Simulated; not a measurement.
# Nudged elastic band run: CH5AlF2

Input file:

```yaml
crystal:
  periodic: [false, false, false]
  atoms:
    - { symbol: Al, position_ang: [-0.097742, 0.166045, 0.176535] }
    - { symbol: F, position_ang: [-0.14583, 0.511139, 1.802819] }
    - { symbol: F, position_ang: [1.410698, 0.187508, -0.521909] }
    - { symbol: C, position_ang: [-1.701391, 0.023584, -0.87495] }
    - { symbol: H, position_ang: [-2.502151, -0.468143, -0.316287] }
    - { symbol: H, position_ang: [-2.071228, 1.012624, -1.162199] }
    - { symbol: H, position_ang: [-1.530057, -0.537979, -1.796861] }
    - { symbol: H, position_ang: [0.369673, -2.064437, 0.415306] }
    - { symbol: H, position_ang: [0.080729, -1.91384, 1.098047] }
basis:
  gaussian: { orbitals: def2-SVPD }
hamiltonian:
  xc: { name: BHLYP }
  dispersion: d4
neb:
  order_check: false
  images: 5
  f_tol: 0.05
  max_iterations: 60
  final_atoms:
    - { symbol: Al, position_ang: [-0.16100298, -0.90126202, -0.16278588] }
    - { symbol: F, position_ang: [-0.13476545, -0.20189312, 1.79530815] }
    - { symbol: F, position_ang: [1.26298817, 0.05996014, -0.11626765] }
    - { symbol: C, position_ang: [-1.73246244, -0.08664573, -0.95159785] }
    - { symbol: H, position_ang: [-2.65388622, -0.49299431, -0.52168696] }
    - { symbol: H, position_ang: [-1.75046149, 0.99783028, -0.80918534] }
    - { symbol: H, position_ang: [-1.78144232, -0.27171862, -2.02970591] }
    - { symbol: H, position_ang: [0.10004817, -2.43551455, 0.01326315] }
    - { symbol: H, position_ang: [0.66368555, 0.24873894, 1.6031593] }
  initial_path:
    images:
      - { positions_ang: [[-0.097742, 0.166045, 0.176535], [-0.14583, 0.511139, 1.802819], [1.410698, 0.187508, -0.521909], [-1.701391, 0.023584, -0.87495], [-2.502151, -0.468143, -0.316287], [-2.071228, 1.012624, -1.162199], [-1.530057, -0.537979, -1.796861], [0.369673, -2.064437, 0.415306], [0.080729, -1.91384, 1.098047]] }
      - { positions_ang: [[-0.06235642, 0.10719452, 0.11145697], [-0.08784588, 0.36194191, 1.87516637], [1.42824782, 0.10066489, -0.63996947], [-1.70313732, 0.01267381, -0.91258804], [-2.42956446, -0.61819691, -0.45082135], [-2.14377553, 0.97308161, -1.01127528], [-1.52484817, -0.35943913, -1.89158694], [0.26444505, -1.96053347, 0.48722523], [0.0715359, -1.70088623, 1.2528935]] }
      - { positions_ang: [[-0.02697084, 0.04834404, 0.04637895], [-0.02986175, 0.21274481, 1.94751373], [1.44579765, 0.01382177, -0.75802993], [-1.70488364, 0.00176363, -0.95022607], [-2.35697791, -0.76825082, -0.58535569], [-2.21632306, 0.93353922, -0.86035157], [-1.51963935, -0.18089926, -1.98631287], [0.15921709, -1.85662994, 0.55914445], [0.06234281, -1.48793245, 1.40774]] }
      - { positions_ang: [[0.00841474, -0.01050644, -0.01869908], [0.02812237, 0.06354772, 2.0198611], [1.46334747, -0.07302134, -0.8760904], [-1.70662996, -0.00914656, -0.98786411], [-2.28439137, -0.91830473, -0.71989004], [-2.28887059, 0.89399683, -0.70942785], [-1.51443052, -0.00235939, -2.08103881], [0.05398914, -1.75272642, 0.63106368], [0.05314971, -1.27497868, 1.56258651]] }
      - { positions_ang: [[-0.04805784, -0.30742497, -0.06672801], [-0.02617357, -0.02493256, 1.94501011], [1.39656104, -0.02869418, -0.62281615], [-1.71524078, -0.03497961, -0.97577536], [-2.40755632, -0.77653459, -0.65382235], [-2.10940089, 0.92860798, -0.74268035], [-1.60343445, -0.0921458, -2.06392784], [0.06934215, -1.98032246, 0.42513017], [0.25666166, -0.7670728, 1.57611077]] }
      - { positions_ang: [[-0.10453041, -0.6043435, -0.11475695], [-0.08046951, -0.11341284, 1.87015913], [1.32977461, 0.01563298, -0.3695419], [-1.72385161, -0.06081267, -0.96368661], [-2.53072127, -0.63476445, -0.58775465], [-1.92993119, 0.96321913, -0.77593284], [-1.69243839, -0.18193221, -2.04681688], [0.08469516, -2.2079185, 0.21919666], [0.46017361, -0.25916693, 1.58963503]] }
      - { positions_ang: [[-0.16100298, -0.90126202, -0.16278588], [-0.13476545, -0.20189312, 1.79530815], [1.26298817, 0.05996014, -0.11626765], [-1.73246244, -0.08664573, -0.95159785], [-2.65388622, -0.49299431, -0.52168696], [-1.75046149, 0.99783028, -0.80918534], [-1.78144232, -0.27171862, -2.02970591], [0.10004817, -2.43551455, 0.01326315], [0.66368555, 0.24873894, 1.6031593]] }
```

Run as:

```bash
$ dft run input.yaml --threads 4 --pin off --max-ram 5120MiB --backend cpu --events-out ev --progress --plain --runs-dir out
```

Output, in part (warnings, iteration lines, the closing report on the highest movable image, with atoms numbered from 0):

```
NEB end point (image 0): max|allowed force component| = 7.972e-3 eV/Å (the criterion of neb.relax_end_points is 1.000e-2)
NEB end point (image 6): max|allowed force component| = 7.937e-3 eV/Å (the criterion of neb.relax_end_points is 1.000e-2)
NEB iter   1: max|band force component| = 5.292e1 eV/Å  barrier→ = 8.4523 eV  barrier← = 7.3209 eV  Δτ_max = 0.2000 Å  (192 SCF iters)
NEB iter   2: max|band force component| = 4.491e0 eV/Å  barrier→ = 2.0432 eV  barrier← = 0.9118 eV  Δτ_max = 0.2000 Å  (179 SCF iters)
NEB iter   3: max|band force component| = 2.584e0 eV/Å  barrier→ = 1.5117 eV  barrier← = 0.3803 eV  Δτ_max = 0.1972 Å  (180 SCF iters)
NEB iter   4: max|band force component| = 2.180e0 eV/Å  barrier→ = 2.0886 eV  barrier← = 0.9572 eV  Δτ_max = 0.1537 Å  (169 SCF iters)
NEB iter   5: max|band force component| = 2.943e0 eV/Å  barrier→ = 2.0248 eV  barrier← = 0.8934 eV  Δτ_max = 0.0777 Å  (155 SCF iters)
NEB iter   6: max|band force component| = 1.432e0 eV/Å  barrier→ = 1.6347 eV  barrier← = 0.5033 eV  Δτ_max = 0.1551 Å  (153 SCF iters)
NEB iter   7: max|band force component| = 6.206e0 eV/Å  barrier→ = 1.8615 eV  barrier← = 0.7301 eV  Δτ_max = 0.0762 Å  (160 SCF iters)
NEB iter   8: max|band force component| = 4.238e-1 eV/Å  barrier→ = 1.5127 eV  barrier← = 0.3813 eV  CI = image 3  Δτ_max = 0.1517 Å  (157 SCF iters)
NEB iter   9: max|band force component| = 1.102e0 eV/Å  barrier→ = 1.5771 eV  barrier← = 0.4457 eV  CI = image 3  Δτ_max = 0.0747 Å  (154 SCF iters)
NEB iter  10: max|band force component| = 6.535e-1 eV/Å  barrier→ = 1.5350 eV  barrier← = 0.4036 eV  CI = image 3  Δτ_max = 0.0641 Å  (158 SCF iters)
NEB iter  11: max|band force component| = 2.142e-1 eV/Å  barrier→ = 1.5274 eV  barrier← = 0.3960 eV  CI = image 3  Δτ_max = 0.0391 Å  (160 SCF iters)
NEB iter  12: max|band force component| = 7.418e-2 eV/Å  barrier→ = 1.5204 eV  barrier← = 0.3890 eV  CI = image 3  Δτ_max = 0.0192 Å  (160 SCF iters)
NEB iter  13: max|band force component| = 3.215e-2 eV/Å  barrier→ = 1.5192 eV  barrier← = 0.3878 eV  CI = image 3  Δτ_max = 0.0000 Å  (304 SCF iters)
Total energy: -13142.27367917 eV, -482.9696495565 hartree
Atom 0 at    -0.023629    -0.407971    -0.120887 Å, force    -0.032288     0.006889    -0.021153 eV/Å
Atom 1 at    -0.004984    -0.010459     1.751852 Å, force     0.007658    -0.004176     0.004628 eV/Å
Atom 2 at     1.433000     0.110834    -0.739410 Å, force     0.003509     0.003712     0.015246 eV/Å
Atom 3 at    -1.711478    -0.027703    -0.970099 Å, force     0.011696    -0.027627    -0.014884 eV/Å
Atom 4 at    -2.464151    -0.783966    -0.730088 Å, force    -0.008404     0.008417     0.003057 eV/Å
Atom 5 at    -2.108760     0.939061    -0.646077 Å, force     0.010814     0.016355     0.003818 eV/Å
Atom 6 at    -1.612580     0.011744    -2.058443 Å, force    -0.006022    -0.003074     0.007536 eV/Å
Atom 7 at     0.178598    -1.855958     0.731843 Å, force     0.017185     0.003901     0.011005 eV/Å
Atom 8 at     0.126686    -1.059081     1.601810 Å, force    -0.004148    -0.004397    -0.009253 eV/Å
Dipole moment:    -0.396430    -0.213730     0.111017 e Å
```

The run converged. Neighbouring images differ by up to 1.3 eV, so the band resolves the path poorly. A vibrational analysis at the climbing image gives one clearly imaginary mode, 927i cm⁻¹, and a faint second one (28i cm⁻¹) that may be numerical noise or a soft torsion: probably a first-order saddle point. The orbitals stay closed-shell, which can raise the energy where a bond breaks towards radicals; this wasn't checked here.

Final band (atoms are numbered from 1 in the order of the input):

```
image  path coordinate (Å)  energy (kcal/mol)  H8–H9 (Å)  Al1–H8 (Å)  F2–H9 (Å)
    0                 0.00                0.0       0.76        2.29       2.54
    1                 0.71                0.2       0.76        2.30       2.46
    2                 1.43                5.1       0.77        2.05       1.85
    3                 2.14               35.0       1.18        1.69       1.07
    4                 2.99               30.0       2.24        1.59       0.92
    5                 3.84               28.8       2.95        1.57       0.92
    6                 4.69               26.1       3.17        1.57       0.94
```

Time of the run: 2.7 min on 4 threads of Intel(R) Xeon(R) Platinum 8259CL CPU @ 2.50GHz (Skylake/Cascade Lake), on a shared host, peak memory 0.32 GiB.
